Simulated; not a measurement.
Reactions of `C[O][GaH][SH]`.

Program: an electronic-structure code. Geometries: PBE0-D4/def2-TZVP. ΔE: electronic, gas phase. CBS: MP2 limit from def2 TZ/QZ plus the TZ coupled-cluster correction, frozen cores. This one scheme is used for every species. DFT in def2-TZVPP. For Ga, Se outer-core shells are correlated without core-valence functions, which leaves a few kJ/mol of doubt a bond. Scalar relativity is left out up to krypton. Each species was taken in one conformer, which may not be the lowest.

```tsv
reaction	CCSD(T)/CBS(def2) (kJ/mol)
`C[O][GaH][SH]` + `S[SiH2]C[SeH]` → `C[O][GaH][SeH]` + `SC[SiH2]S`	-8
`C[O][GaH][SH]` + H₂ → `[SH][GaH2]` + CH₃OH	?
`C[O][GaH][SH]` + `COB(S)S` → `[SH][GaH][SH]` + `COB(S)OC`	-97
`C[O][GaH][SH]` + `OCO[SiH2]O` → `C[O][GaH][OH]` + `OCO[SiH2]S`	75
```

(1) Fill in the missing values. (Estimate.)

Largest T1 diagnostic: 0.015, for `C[O][GaH][OH]`.

## Answers

(1) The calculation gave: `C[O][GaH][SH]` + H₂ → `[SH][GaH2]` + CH₃OH: +42.2 kJ/mol.

Wall times of runs on species here: PBE0-D4/def2-TZVP vibrational analysis (8 runs), 0.15 s to 3 min each. They ran on 2 to 4 threads of various AMD EPYC and Arm Neoverse processors (where recorded), plus one NVIDIA H100 GPU for one of the runs. Some shared hosts and GPUs; development build.
